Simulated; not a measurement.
Species: At58+. Configuration: [Ar] 3d9.

All-electron calculation, scalar-relativistic Kohn-Sham, LDA (Slater exchange, VWN5 correlation), spin-polarised, spherical densities, finite nucleus; open shells are filled with parallel spins first (spin-orbit coupling, left out, can overturn this in heavy ions); Fermi nuclear charge, rms radius 5.5391 fm. Program: a radial shooting solver on a logarithmic mesh with Libxc functionals.

Energy parts (eV):
part                       energy
total                  -543168.88
kinetic                 629283.50
electron-nucleus      -1249578.34
Hartree                  84279.06
exchange-correlation     -7153.09

Orbitals (lengths in bohr, moments of r in powers of bohr; r(max) is where P^2 peaks):
| orbital | occ. | eigenvalue (eV) | r(max) | <1/r> |
|---|---|---|---|---|
| 1s up | 1 | -99384.24 | 0.009310 | 107.1 |
| 1s down | 1 | -99384.06 | 0.009310 | 107.1 |
| 2s up | 1 | -20890.15 | 0.05429 | 25.27 |
| 2s down | 1 | -20885.23 | 0.05429 | 25.27 |
| 2p up | 3 | -18315.60 | 0.04547 | 21.92 |
| 2p down | 3 | -18311.43 | 0.04546 | 21.92 |
| 3s up | 1 | -7532.057 | 0.1513 | 9.608 |
| 3s down | 1 | -7526.486 | 0.1513 | 9.604 |
| 3p up | 3 | -6792.640 | 0.1514 | 8.657 |
| 3p down | 3 | -6787.167 | 0.1514 | 8.652 |
| 3d up | 5 | -6116.895 | 0.1224 | 8.102 |
| 3d down | 4 | -6110.228 | 0.1225 | 8.099 |

The highest occupied level is 3d down at -6110.2 eV. The electron density at the nucleus is 3.765e+06 e/bohr^3 (large components only). For comparison, the ionisation energy in NIST's Atomic Spectra Database is 6122 eV (theoretical). In exact Kohn-Sham theory the highest level is minus the ionisation energy, but local and semilocal functionals leave it too shallow, through self-interaction and a potential that decays too fast; potentials with the right tail come closer. Summed over all electrons, <r^2> = 0.5052 bohr^2, which gives a Langevin (diamagnetic) susceptibility term of -0.4 x 10^-6 cm^3/mol. The density falls to 0.001 e/bohr^3 at r = 0.55 bohr.

Timing: the calculation behind this took 0.14 s (wall time) on one thread (processor not recorded).
